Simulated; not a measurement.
Values are calculated unless marked as measured or tabulated.
Tl4+, 77 electrons, occupied as [Xe] 4f14 5d9 (the NIST ground configuration). Level of theory: Dirac Kohn-Sham, LDA (Slater exchange, Perdew-Wang correlation), spin-unpolarised, spherical densities, finite nucleus; open shells fill j = l - 1/2 first; Fermi nuclear charge, rms radius 5.4759 fm (a radial shooting solver on a logarithmic mesh with Libxc functionals).

Normalised radial functions P(r) = r R(r) (large component), r in bohr:

```
   r/bohr * 4f7/2 (the largest magnitude, 1.5, reaches the edge; | marks zero)
 0.001749 *
 0.002352 *
 0.003187 *
 0.004285 *
 0.005761 *
 0.007746 *
  0.01041 *
  0.01411 *
  0.01898 *
  0.02551 *
   0.0343 *
  0.04611 |*
   0.0625 |  *
  0.08403 |     *
    0.113 |            *
   0.1519 |                       *
   0.2058 |                                      *
   0.2768 |                                                  *
   0.3721 |                                                      *
   0.5003 |                                               *
   0.6726 |                                 *
   0.9115 |                 *
    1.226 |      *
    1.648 | *
    2.215 *
    2.978 *
    4.036 *
    5.427 *
    7.296 *
```

4f7/2: eigenvalue -158.43 eV, 0 radial nodes, <r> = 0.471 bohr, 90 % of the charge inside 0.750 bohr.

The calculation behind this took 0.23 s of wall time on one thread of Arm Neoverse N1. The host was shared with other jobs, which can slow a run.
